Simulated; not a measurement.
```yaml
crystal:
  periodic: [false, false, false]
  atoms:
    - {symbol: Cu, position_ang: [-0.019746, -0.063131, 1.734737]}
    - {symbol: As, position_ang: [-0.028235, -0.060919, 4.025075]}
    - {symbol: H, position_ang: [-1.040852, -0.866195, 4.809982]}
    - {symbol: H, position_ang: [-0.227560, 1.238747, 4.774121]}
    - {symbol: H, position_ang: [1.189758, -0.516564, 4.798530]}
    - {symbol: C, position_ang: [-0.002361, -0.022470, -0.157173]}
    - {symbol: C, position_ang: [-1.192687, -0.090820, -0.915690]}
    - {symbol: C, position_ang: [-1.187565, -0.051483, -2.315147]}
    - {symbol: C, position_ang: [0.021255, 0.057801, -3.009564]}
    - {symbol: C, position_ang: [1.218414, 0.126174, -2.290171]}
    - {symbol: C, position_ang: [1.200414, 0.086033, -0.890850]}
    - {symbol: H, position_ang: [-2.161465, -0.175648, -0.407775]}
    - {symbol: H, position_ang: [-2.132664, -0.105719, -2.866984]}
    - {symbol: H, position_ang: [0.030343, 0.089135, -4.103899]}
    - {symbol: H, position_ang: [2.172449, 0.211997, -2.822272]}
    - {symbol: H, position_ang: [2.160491, 0.143064, -0.362930]}
basis:
  gaussian: {orbitals: def2-TZVP}
total_charge: 1
magnetization: {spin_polarized: true, initial_magnetization: 1}
hamiltonian: {xc: {name: B97M-V}}
scf: {lower_state_search: full}
```

```sh
$ dft run in.yaml --threads 2 --pin off --events-out ev --progress --plain --max-ram 32768MiB --backend cuda --devices 0, --max-vram 18GiB
```

Output, abridged:

```
Functional definition: B97M-V
2258 factors; their error is unknown
mean field evaluation 1: about -111775.1500 eV, gradient 9.4e1 eV
mean field evaluation 2: about -110230.2334 eV, gradient 5.2e2 eV
mean field evaluation 4: about -111387.6442 eV, gradient 3.4e2 eV
mean field evaluation 8: about -111805.3387 eV, gradient 1.5e1 eV
mean field evaluation 16: about -111809.0998 eV, gradient 2.5e-2 eV
mean field evaluation 32: about -111802.3404 eV, gradient 4.4e1 eV
mean field evaluation 64: about -111809.0805 eV, gradient 4.0e-1 eV
mean field evaluation 96: about -111775.9679 eV, gradient 4.3e1 eV
mean field evaluation 128: about -111764.1872 eV, gradient 6.7e1 eV
mean field evaluation 160: about -111809.0998 eV, gradient 8.8e-4 eV
mean field evaluation 192: about -111219.7175 eV, gradient 2.8e2 eV
mean field evaluation 224: about -111809.0673 eV, gradient 6.1e-1 eV
mean field -111809.09982616 eV, -4108.9086316814 hartree, gradient 1.4e-5 eV, S^2 0.757433; 12 other end points of the search recorded, 0 dependent functions left out
reference -111809.09991712 eV, -4108.9086350243 hartree; 53, 52 occupied and 274, 275 virtual orbitals, 2258 factors
Total energy: -111809.09991712 eV, -4108.9086350243 hartree
```

Run time 69 s (2 threads of AMD EPYC 7R13 on a shared host and a share (18 GiB) of an NVIDIA H100 80GB HBM3), peak host memory 1.3 GiB.
